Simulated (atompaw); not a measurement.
oxygen PAW (atompaw): all-electron and pseudo phase curves

O (Z = 8), PAW, made with atompaw 4.2.0.5 (PBE, scalar-relativistic). Core [He], reference 2s2 2p4. Waves: 2s (bound): rc 0.80 bohr; 2s channel at -1.45 Ry: rc 0.80 bohr; 2p (bound): rc 1.85 bohr; 2p channel at -0.25 Ry: rc 1.85 bohr. Local part: vpsmatchnc scheme with l = 2 at -0.5 Ry, radius 1.25 bohr. Core correction: smooth core density matched at 1.25 bohr. Augmentation charge: sinc compensation charge, radius 1.50 bohr; PAW radius 1.85 bohr; waves and projectors: custom polynom gramschmidtortho.

The phase is arctan(r·u′/u) with u = r·R(r), unwrapped; energies in Ry, scanned from -4 to 5 Ry. A pole is an energy at which the radial function vanishes at the test radius. The pseudo phase is shifted by a multiple of π to meet the all-electron one at the reference energy, and phase errors are pseudo minus all-electron; the curves can meet again beyond the range given. Levels narrower than the energy grid can be missing from the lists of poles.

Question: For each channel, where are the poles, and over which energies does the pseudopotential scatter like the atom?

Answer:

| channel | radius (bohr) | reference energy (Ry) | poles, all-electron | poles, pseudo | unbroken range about the reference energy with phases within 0.05 rad | phase error 1 Ry above the reference energy (rad) |
| --- | --- | --- | --- | --- | --- | --- |
| s | 1.86 | -1.76 | -1.09 | -1.09 | the whole range | +0.000 |
| p | 1.86 | -0.66 | 0.06 | 0.06 | the whole range | +0.000 |

Note: ghost state, extra bound levels that the all-electron valence spectrum of the same l lacks: s at -78.2 eV. A true bound ghost makes a file unfit for plane-wave use.

Phases in the p channel:

```json
{"E (Ry)": "-4.00", "all-electron": "1.284", "pseudo": "1.284"}
{"E (Ry)": "-3.76", "all-electron": "1.272", "pseudo": "1.272"}
{"E (Ry)": "-3.52", "all-electron": "1.260", "pseudo": "1.260"}
{"E (Ry)": "-3.28", "all-electron": "1.244", "pseudo": "1.245"}
{"E (Ry)": "-3.04", "all-electron": "1.227", "pseudo": "1.227"}
{"E (Ry)": "-2.80", "all-electron": "1.206", "pseudo": "1.206"}
{"E (Ry)": "-2.56", "all-electron": "1.179", "pseudo": "1.179"}
{"E (Ry)": "-2.32", "all-electron": "1.146", "pseudo": "1.146"}
{"E (Ry)": "-2.08", "all-electron": "1.101", "pseudo": "1.101"}
{"E (Ry)": "-1.84", "all-electron": "1.038", "pseudo": "1.038"}
{"E (Ry)": "-1.60", "all-electron": "0.940", "pseudo": "0.940"}
{"E (Ry)": "-1.36", "all-electron": "0.768", "pseudo": "0.768"}
{"E (Ry)": "-1.12", "all-electron": "0.418", "pseudo": "0.418"}
{"E (Ry)": "-0.88", "all-electron": "-0.280", "pseudo": "-0.280"}
{"E (Ry)": "-0.64", "all-electron": "-0.965", "pseudo": "-0.965"}
{"E (Ry)": "-0.40", "all-electron": "-1.305", "pseudo": "-1.305"}
{"E (Ry)": "-0.16", "all-electron": "-1.476", "pseudo": "-1.476"}
{"E (Ry)": "0.08", "all-electron": "-1.578", "pseudo": "-1.578"}
{"E (Ry)": "0.32", "all-electron": "-1.648", "pseudo": "-1.648"}
{"E (Ry)": "0.56", "all-electron": "-1.702", "pseudo": "-1.702"}
{"E (Ry)": "0.80", "all-electron": "-1.748", "pseudo": "-1.748"}
{"E (Ry)": "1.04", "all-electron": "-1.789", "pseudo": "-1.789"}
{"E (Ry)": "1.28", "all-electron": "-1.829", "pseudo": "-1.829"}
{"E (Ry)": "1.52", "all-electron": "-1.870", "pseudo": "-1.870"}
{"E (Ry)": "1.76", "all-electron": "-1.915", "pseudo": "-1.914"}
{"E (Ry)": "2.00", "all-electron": "-1.964", "pseudo": "-1.964"}
{"E (Ry)": "2.24", "all-electron": "-2.022", "pseudo": "-2.022"}
{"E (Ry)": "2.48", "all-electron": "-2.093", "pseudo": "-2.092"}
{"E (Ry)": "2.72", "all-electron": "-2.182", "pseudo": "-2.180"}
{"E (Ry)": "2.96", "all-electron": "-2.298", "pseudo": "-2.296"}
{"E (Ry)": "3.20", "all-electron": "-2.454", "pseudo": "-2.451"}
{"E (Ry)": "3.44", "all-electron": "-2.666", "pseudo": "-2.661"}
{"E (Ry)": "3.68", "all-electron": "-2.942", "pseudo": "-2.934"}
{"E (Ry)": "3.92", "all-electron": "-3.263", "pseudo": "-3.253"}
{"E (Ry)": "4.16", "all-electron": "-3.573", "pseudo": "-3.562"}
{"E (Ry)": "4.40", "all-electron": "-3.826", "pseudo": "-3.817"}
{"E (Ry)": "4.64", "all-electron": "-4.016", "pseudo": "-4.008"}
{"E (Ry)": "4.88", "all-electron": "-4.155", "pseudo": "-4.147"}
```

Run time: the atompaw run behind this needed 1.8 s on one thread (processor not recorded).
